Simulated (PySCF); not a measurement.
Task: What does the PBE0-D3(BJ)/def2-SVP structure of `C1O[C@H]([C@@]21CO[C@@H]2F)COC=O` look like in three dimensions?

Result: 
Z-matrix in Å and degrees, rows numbered from 1:
```
O 
C   1  1.1959
O   2  1.3349  1  125.58
C   3  1.4252  2  117.12  1    -1.44
C   4  1.5145  3  111.36  2    80.47
O   5  1.4238  4  110.75  3   170.25
C   6  1.4289  5   91.78  4  -122.91
C   7  1.5253  6   92.07  5     2.15
C   8  1.5256  5  124.22  4  -115.13
O   9  1.4318  8   91.13  5   126.50
C  10  1.3921  9   92.63  8     1.41
F  11  1.3632  8  112.92  5   118.72
H   2  1.1093  1  125.36  3  -179.84
H   4  1.0982  3  106.09  2  -159.65
H   4  1.1004  3  110.33  2   -41.35
H   5  1.1053  4  109.69  3   -65.51
H   7  1.1042  6  112.35  5  -115.64
H   7  1.1023  6  112.91  5   120.33
H   9  1.1035  8  115.70  5  -117.84
H   9  1.1028  8  115.20  5    11.40
H  11  1.1026  8  119.00  5    -8.42
```

The 4-membered ring C8–C9–O10–C11 has internal angles of 83.8° to 92.6° (sum 360°, against 360° for a flat polygon); it is planar, 0.01 Å rms from its mean plane, widest ring torsion 1°. O6 (cyclic ether oxygen) is bent (angle 91.8°). Of the pairs four or more bonds apart, O1···H15 is among the closest relative to their van der Waals radii: 2.48 Å, 91 % of the sum of Bondi's values. The 4-membered ring C5–O6–C7–C8 has internal angles of 84.1° to 92.1° (sum 360°, against 360° for a flat polygon); it is almost planar, 0.01 Å rms from its mean plane, widest ring torsion 2°.

The calculation used PySCF, PBE0-D3(BJ)/def2-SVP geometry optimisation, gas phase.

Point group: C1 (no symmetry element, even within 0.4 Å). Stationary, but not proved a minimum. The numbers are those of one conformer (O1–C2–O3–C4 -1°, C2–O3–C4–C5 80°, O3–C4–C5–O6 170°).

Cost: about 8 min of CPU time on one thread; the machine was shared, so the figure is rough. That covers the optimisation of the geometry.
